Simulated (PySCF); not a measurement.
Cost against size for one kind of job: TDDFT CAM-B3LYP/def2-SVPD, vertical, gas phase, core orbitals frozen in the response in PySCF; work: 8 singlets by full TDDFT, 3 Tamm–Dancoff triplets, polarisability. Hardware: Arm Neoverse N1, one thread (shared host). Times come from a shared host and carry two figures at best. Peak memory is the resident size of the whole Python process, interpreter and libraries included.

| species (SMILES) | atoms | electrons | basis functions | SCF cycles | wall time | peak memory |
| --- | --- | --- | --- | --- | --- | --- |
| C=C[C@H](F)[SiH3] | 12 | 48 | 163 | 12 | 38 s | 0.72 GiB |
| F[SiH]1CCC1 | 12 | 48 | 163 | 12 | 37 s | 0.72 GiB |
| C=C[Si@H]([SiH3])Cl | 12 | 64 | 171 | 12 | 37 s | 0.73 GiB |
| CB1NC[SiH2]CN1 | 18 | 62 | 232 | 12 | ? | ? |
| CC[C@H](C)B(N)N | 20 | 56 | 244 | 12 | 1.9 min | 1.1 GiB |
| C=C[C@@H]1C[Se][C@@H]1BF | 16 | 86 | 248 | 12 | ? | ? |

Question: Estimate the withheld figures.

Answer: `CB1NC[SiH2]CN1`: 1.7 min, 1.1 GiB; `C=C[C@@H]1C[Se][C@@H]1BF`: 2.4 min, 1.2 GiB.

Question: Which species took longest, and how many times the shortest run?

Answer: `C=C[C@@H]1C[Se][C@@H]1BF`, at 2.4 min: about 3.9 times the shortest (37 s).
